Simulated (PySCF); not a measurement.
C4H13BO (SMILES CBC.COC), singlet, geometry from GFN2-xTB; B3LYP/STO-3G, polarisability run with PySCF.

PySCF was given this input:
```python
from pyscf import gto, scf, dft
from pyscf.prop import polarizability

mol = gto.Mole()
mol.atom = '''
    B    -0.369175   -0.906925    0.282787
    H     0.156191   -1.907265   -0.088016
    C    -0.041399   -0.509272    1.814927
    H    -0.509745    0.421932    2.133069
    H     1.025444   -0.430865    2.028026
    H    -0.426123   -1.286481    2.471773
    C    -1.931202   -0.811060   -0.118931
    H    -2.459301    0.021707    0.345092
    H    -2.445153   -1.715311    0.200004
    H    -2.075054   -0.736412   -1.196166
    C     1.807880    0.107194   -0.796762
    O     0.403052    0.246617   -0.742323
    C     0.018145    1.584885   -0.497576
    H     2.277883    0.391777    0.149409
    H     2.020982   -0.938843   -1.002186
    H     2.207815    0.731338   -1.601499
    H     0.367503    2.221548   -1.316086
    H     0.427572    1.953687    0.447342
    H    -1.067105    1.604391   -0.456059
'''
mol.basis = 'sto-3g'
mol.charge = 0
mol.spin = 0
mol.verbose = 3
mol.build()

mf = dft.RKS(mol)
mf.xc = 'b3lyp'
mf.kernel()
alpha = mf.Polarizability().polarizability()[2, 2]
print('alpha_zz =', alpha)
```

What the program printed (banner, timings and long lists left out):

```
site-packages/pyscf/prop/efg/rhf.py:45: UserWarning: Module EFG is under testing
  warnings.warn('Module EFG is under testing')
site-packages/pyscf/prop/efg/dhf.py:30: UserWarning: Module EFG is under testing
  warnings.warn('Module EFG is under testing')
site-packages/pyscf/prop/zfs/uhf.py:40: UserWarning: Module ZFS is under testing
  warnings.warn('Module ZFS is under testing')
site-packages/pyscf/prop/gtensor/uhf.py:43: UserWarning: Module g-tensor is under testing
  warnings.warn('Module g-tensor is under testing')
site-packages/pyscf/prop/gtensor/uks.py:41: UserWarning: Module g-tensor is under testing
  warnings.warn('Module g-tensor is under testing')
site-packages/pyscf/prop/hfc/uks.py:35: UserWarning: Module HFC is under testing
  warnings.warn('Module HFC is under testing')
site-packages/pyscf/prop/magnetizability/rhf.py:39: UserWarning: Module magnetizability is under testing
  warnings.warn('Module magnetizability is under testing')
site-packages/pyscf/prop/magnetizability/uhf.py:37: UserWarning: Module magnetizability is under testing
  warnings.warn('Module magnetizability is under testing')
site-packages/pyscf/prop/magnetizability/rks.py:37: UserWarning: Module magnetizability is under testing
  warnings.warn('Module magnetizability is under testing')
site-packages/pyscf/prop/magnetizability/uks.py:39: UserWarning: Module magnetizability is under testing
  warnings.warn('Module magnetizability is under testing')
site-packages/pyscf/prop/polarizability/uhf.py:34: UserWarning: Module polarizability is under testing
  warnings.warn('Module polarizability is under testing')
site-packages/pyscf/prop/polarizability/rks.py:29: UserWarning: Module polarizability is under testing
  warnings.warn('Module polarizability is under testing')
site-packages/pyscf/prop/polarizability/uks.py:29: UserWarning: Module polarizability is under testing
  warnings.warn('Module polarizability is under testing')
converged SCF energy = -257.108251685151
alpha_zz = 28.721934899678857
```
